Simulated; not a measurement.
Born–Oppenheimer molecular dynamics of BCl₂FH₅NO (11 atoms, charge 0, multiplicity 1). It starts at the highest image of a converged band, a first-order saddle point between two minima.

Method: RKS BHLYP/def2-SVP.

```
ensemble                      : NVE (velocity Verlet)
time step                     : 0.5 fs
steps asked                   : 200
starting velocities drawn for : 300 K
seed                          : 10864
```

Frames 2.5 fs apart, positions in Å, forces in eV/Å.

Velocities at 60 fs (Å/ps):

```
B 0.59 -7.90 -0.44
O -2.17 -1.95 -0.97
Cl 1.19 2.14 -0.48
Cl -0.90 -0.06 0.70
H 4.02 -4.50 4.85
N 2.87 0.06 1.56
H -6.65 -16.65 16.78
F -0.78 3.43 -2.25
H 2.95 10.55 -4.92
H 0.98 -0.66 2.67
H -8.53 -11.61 13.77
```

```xyz
11
Properties=species:S:1:pos:R:3:forces:R:3 time_fs=60 energy_less_start_eV=0.206 T=125
B 0.171 -0.835 -0.184 0.65 0.13 1.42
O 1.091 0.063 -0.746 2.28 -0.28 -0.09
Cl -0.765 -1.790 -1.342 -0.66 -0.90 -1.05
Cl 1.010 -1.932 1.167 -0.36 0.50 -0.55
H -0.892 1.035 0.350 0.15 0.38 -0.16
N -0.907 0.058 0.619 -1.27 -1.18 -0.30
H 0.749 1.642 -0.627 0.00 -0.20 0.18
F 0.259 2.337 -0.223 -0.09 0.28 -0.12
H 2.023 -0.270 -0.691 -1.74 0.55 -0.17
H -0.704 -0.026 1.596 0.14 0.12 0.66
H -1.844 -0.361 0.457 0.89 0.60 0.18
11
Properties=species:S:1:pos:R:3:forces:R:3 time_fs=62.5 energy_less_start_eV=0.154 T=168
B 0.175 -0.854 -0.181 0.69 0.50 1.44
O 1.090 0.058 -0.749 0.02 0.44 -0.08
Cl -0.762 -1.786 -1.345 -0.74 -1.02 -1.13
Cl 1.008 -1.932 1.168 -0.30 0.41 -0.52
H -0.878 1.038 0.356 0.02 0.20 -0.17
N -0.903 0.055 0.622 -0.77 -1.10 0.68
H 0.731 1.597 -0.579 -0.11 0.18 0.18
F 0.257 2.345 -0.229 0.08 -0.17 -0.19
H 1.990 -0.232 -0.708 0.43 -0.23 -0.04
H -0.697 -0.023 1.617 0.09 0.20 -0.13
H -1.834 -0.369 0.496 0.60 0.58 -0.04
11
Properties=species:S:1:pos:R:3:forces:R:3 time_fs=65 energy_less_start_eV=0.182 T=145
B 0.182 -0.870 -0.171 0.60 0.71 1.18
O 1.088 0.054 -0.751 -1.25 0.74 0.09
Cl -0.761 -1.783 -1.349 -0.71 -1.01 -1.04
Cl 1.005 -1.931 1.168 -0.21 0.29 -0.43
H -0.864 1.049 0.354 -0.09 -0.58 0.02
N -0.901 0.048 0.629 1.38 0.60 1.20
H 0.708 1.563 -0.521 0.02 0.31 -0.03
F 0.255 2.354 -0.235 0.05 -0.36 -0.08
H 1.978 -0.205 -0.727 1.53 -0.57 0.01
H -0.685 -0.009 1.633 0.03 0.18 -0.54
H -1.799 -0.347 0.531 -1.35 -0.30 -0.38
11
Properties=species:S:1:pos:R:3:forces:R:3 time_fs=67.5 energy_less_start_eV=0.155 T=168
B 0.192 -0.882 -0.153 0.38 0.77 0.65
O 1.083 0.053 -0.754 1.71 -0.13 0.31
Cl -0.761 -1.782 -1.354 -0.59 -0.91 -0.82
Cl 1.002 -1.929 1.168 -0.08 0.13 -0.27
H -0.855 1.031 0.351 -0.11 -0.28 -0.08
N -0.895 0.043 0.640 0.17 0.10 0.29
H 0.686 1.545 -0.466 0.27 0.20 -0.30
F 0.254 2.361 -0.242 -0.09 -0.24 0.11
H 2.034 -0.207 -0.746 -1.58 0.25 -0.01
H -0.669 0.015 1.623 0.12 0.05 0.32
H -1.826 -0.336 0.547 -0.19 0.05 -0.21
11
Properties=species:S:1:pos:R:3:forces:R:3 time_fs=70 energy_less_start_eV=0.162 T=161
B 0.205 -0.890 -0.133 0.02 0.80 -0.02
O 1.084 0.052 -0.755 0.70 0.01 0.53
Cl -0.762 -1.782 -1.361 -0.40 -0.73 -0.51
Cl 0.998 -1.928 1.167 0.08 -0.04 -0.07
H -0.851 0.999 0.342 -0.05 0.52 -0.30
N -0.888 0.038 0.653 -1.22 -0.92 0.01
H 0.679 1.541 -0.427 0.34 0.21 -0.44
F 0.252 2.368 -0.248 -0.11 -0.24 0.19
H 2.016 -0.199 -0.765 -0.65 0.01 0.01
H -0.648 0.043 1.629 0.00 -0.02 0.51
H -1.865 -0.322 0.551 1.30 0.39 0.09
11
Properties=species:S:1:pos:R:3:forces:R:3 time_fs=72.5 energy_less_start_eV=0.180 T=147
B 0.217 -0.894 -0.112 -0.43 0.81 -0.63
O 1.086 0.051 -0.755 -1.98 0.65 0.81
Cl -0.764 -1.784 -1.369 -0.21 -0.52 -0.18
Cl 0.995 -1.926 1.167 0.27 -0.23 0.14
H -0.850 0.991 0.318 0.05 0.05 -0.04
N -0.885 0.030 0.666 0.38 0.35 0.61
H 0.692 1.549 -0.414 0.26 0.28 -0.45
F 0.249 2.373 -0.254 -0.05 -0.34 0.19
H 1.973 -0.193 -0.785 2.03 -0.69 -0.10
H -0.629 0.070 1.659 -0.35 -0.06 -0.43
H -1.839 -0.291 0.558 0.03 -0.31 0.09
11
Properties=species:S:1:pos:R:3:forces:R:3 time_fs=75 energy_less_start_eV=0.179 T=147
B 0.228 -0.893 -0.094 -0.78 0.73 -1.04
O 1.083 0.051 -0.751 1.04 -0.09 0.69
Cl -0.766 -1.786 -1.378 -0.05 -0.34 0.10
Cl 0.992 -1.925 1.166 0.43 -0.42 0.33
H -0.847 0.987 0.292 0.10 -0.50 0.31
N -0.881 0.024 0.681 1.56 1.50 0.09
H 0.720 1.573 -0.428 0.14 0.20 -0.39
F 0.247 2.378 -0.259 -0.01 -0.31 0.16
H 2.014 -0.220 -0.809 -0.92 0.12 0.04
H -0.627 0.093 1.669 -0.30 -0.06 -0.29
H -1.814 -0.277 0.571 -1.20 -0.83 0.00
11
Properties=species:S:1:pos:R:3:forces:R:3 time_fs=77.5 energy_less_start_eV=0.165 T=159
B 0.234 -0.888 -0.083 -0.95 0.59 -1.19
O 1.083 0.052 -0.745 1.64 -0.23 0.56
Cl -0.768 -1.789 -1.386 0.06 -0.18 0.32
Cl 0.989 -1.924 1.166 0.52 -0.54 0.43
H -0.838 0.958 0.281 0.05 0.10 0.14
N -0.871 0.022 0.696 -0.71 0.20 -1.02
H 0.756 1.610 -0.464 -0.06 0.13 -0.24
F 0.245 2.382 -0.264 0.08 -0.27 0.09
H 2.016 -0.243 -0.831 -1.43 0.30 0.11
H -0.643 0.113 1.667 0.05 0.01 0.64
H -1.841 -0.306 0.585 0.76 -0.11 0.16
11
Properties=species:S:1:pos:R:3:forces:R:3 time_fs=80 energy_less_start_eV=0.164 T=161
B 0.234 -0.880 -0.078 -0.96 0.42 -1.11
O 1.088 0.052 -0.736 -1.34 0.75 0.85
Cl -0.771 -1.793 -1.394 0.13 -0.02 0.48
Cl 0.988 -1.925 1.166 0.54 -0.57 0.41
H -0.826 0.936 0.279 -0.09 0.69 -0.09
N -0.864 0.022 0.708 -1.05 -0.58 -0.30
H 0.789 1.653 -0.515 -0.22 0.05 -0.08
F 0.242 2.385 -0.268 0.14 -0.21 0.00
H 1.954 -0.255 -0.849 1.65 -0.69 -0.28
H -0.657 0.134 1.693 0.10 -0.06 0.04
H -1.832 -0.344 0.607 1.11 0.23 0.08
11
Properties=species:S:1:pos:R:3:forces:R:3 time_fs=82.5 energy_less_start_eV=0.130 T=189
B 0.230 -0.870 -0.079 -0.77 0.16 -0.83
O 1.090 0.055 -0.725 0.30 0.26 0.46
Cl -0.773 -1.796 -1.400 0.16 0.10 0.59
Cl 0.988 -1.926 1.168 0.47 -0.54 0.31
H -0.820 0.947 0.274 -0.26 -0.03 0.23
N -0.860 0.021 0.718 0.92 0.86 0.26
H 0.809 1.700 -0.571 -0.21 -0.15 0.03
F 0.241 2.387 -0.273 0.06 -0.03 -0.03
H 1.960 -0.299 -0.881 0.06 -0.11 -0.08
H -0.666 0.150 1.722 0.12 -0.19 -0.74
H -1.770 -0.374 0.632 -0.85 -0.33 -0.21
11
Properties=species:S:1:pos:R:3:forces:R:3 time_fs=85 energy_less_start_eV=0.166 T=159
B 0.221 -0.859 -0.084 -0.44 -0.08 -0.49
O 1.092 0.058 -0.712 2.05 -0.49 -0.15
Cl -0.774 -1.800 -1.406 0.17 0.21 0.65
Cl 0.988 -1.928 1.169 0.34 -0.45 0.15
H -0.830 0.959 0.282 -0.33 -0.43 0.33
N -0.854 0.022 0.729 0.46 0.96 -0.72
H 0.817 1.737 -0.625 -0.21 -0.24 0.14
F 0.239 2.389 -0.277 0.02 0.06 -0.07
H 1.973 -0.349 -0.917 -1.69 0.70 0.33
H -0.666 0.155 1.715 0.36 -0.15 0.03
H -1.746 -0.419 0.646 -0.74 -0.09 -0.20
11
Properties=species:S:1:pos:R:3:forces:R:3 time_fs=87.5 energy_less_start_eV=0.148 T=174
B 0.210 -0.848 -0.092 -0.11 -0.22 -0.20
O 1.101 0.060 -0.699 -0.32 0.45 0.31
Cl -0.775 -1.802 -1.411 0.19 0.31 0.68
Cl 0.989 -1.931 1.171 0.18 -0.32 -0.03
H -0.858 0.951 0.307 -0.27 0.24 -0.07
N -0.845 0.027 0.737 -1.42 -0.72 -1.19
H 0.813 1.762 -0.670 -0.24 -0.22 0.25
F 0.237 2.391 -0.282 0.03 0.07 -0.14
H 1.906 -0.366 -0.938 0.65 -0.30 -0.29
H -0.646 0.152 1.709 0.44 -0.13 0.60
H -1.760 -0.465 0.650 0.88 0.84 0.08
```

Of the whole run (100 fs, mean temperature of the second half 158 K): The conserved energy stayed within 0.22 meV per atom of its start (net change 0.074 meV per atom), so the integration is sound. A run of 0.1 ps of so small a system gives no equilibrium averages. The orbitals stay closed-shell, which can raise the energy where a bond breaks towards radicals; this wasn't checked here.

Time of the run: 9.1 min on 2 threads of AMD EPYC 7R13 Processor (Zen 3), on a shared host, peak memory 0.31 GiB.
